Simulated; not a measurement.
Saddle point of C₂H₇AlOS, singlet (C₂H₇AlOS ([CH3][O][Al]([CH3])[SH]) → CH₃AlS ([CH3][Al][S]) + CH₄O ([CH3][OH]) (still joined by a long Al–O bond); bonds formed: O2–H5; bonds broken: S4–H5; bonds weakened to dative contacts: Al1–O2), PBE0-D4/def2-TZVP structure:

```xyz
12
angstrom
Al -1.1201 -0.0316 0.3240
O 0.0656 0.7524 -0.8478
C 1.4523 1.0461 -0.8081
S -2.2234 1.7395 0.3208
H -0.7211 1.6031 -0.6158
C -0.7799 -1.8409 0.9196
H 1.6820 1.7185 0.0239
H 2.0152 0.1190 -0.6860
H 1.7474 1.5190 -1.7457
H -1.5746 -2.1997 1.5767
H -0.7072 -2.5239 0.0686
H 0.1637 -1.9014 1.4698
```

Energies are electronic, without zero-point energy. Barriers and step energies count from the start structure reached by relaxing down the imaginary mode; all methods use the PBE0-D4 structures, on which another method's saddle can fall below an end. Computed with an electronic-structure code (basis: def2-TZVPP, with def2-QZVPP for the basis limit); correlated methods freeze the cores. B3LYP uses VWN-RPA correlation. Extrapolation: Hartree–Fock as exp(−7.88 √X), correlation as X^−2.97.

```csv
method,barrier (kcal/mol),step energy (kcal/mol)
SPW92,23.23,24.74
PBE-D4,27.55,26.32
BLYP-D4,31.13,28.13
r2SCAN-D4,30.46,28.20
B97M-V,33.61,28.52
PBE0-D4,30.94,27.68
B3LYP-D4,33.59,29.16
r2SCAN0-D4,32.63,28.75
BHLYP-D4,?,30.59
CAM-B3LYP-D4,35.07,30.48
wB97X-V,35.29,30.52
wB97M-V,33.89,28.73
B2PLYP,?,29.29
PBE-QIDH,33.13,28.79
RPA on PBE,35.15,30.12
HF,?,32.47
MP2,32.84,28.98
CCSD,37.38,30.54
CCSD(T),34.87,29.35
```

(1) Fill in the withheld barriers. (An estimate is asked for; the value comes from the calculation.)

The T1 diagnostic stays at or below 0.014.

## Answers

(1) By the calculation: B2PLYP 33.91; BHLYP-D4 37.65; HF 45.50 kcal/mol. Each is the energy of the saddle less that of the start structure, by the same method.

For comparison, the barrier by CCSD(T) at an estimated basis limit (MP2 extrapolated from triple and quadruple zeta, plus CCSD(T) − MP2 in triple zeta) is 34.04 kcal/mol.

Labels in which every atom is bracketed show which atoms are joined, not bond orders.

For scale, one of the runs: CCSD(T)/def2-TZVPP, 275 basis functions, launched by `dft run in.yaml --threads 8 --pin off --events-out ev --progress --plain --max-ram 19148MiB`. Hardware: 8 CPU threads of a Oxide Virtual Turin-like, shared host. Wall time 60 s; peak host memory 7.2 GiB.
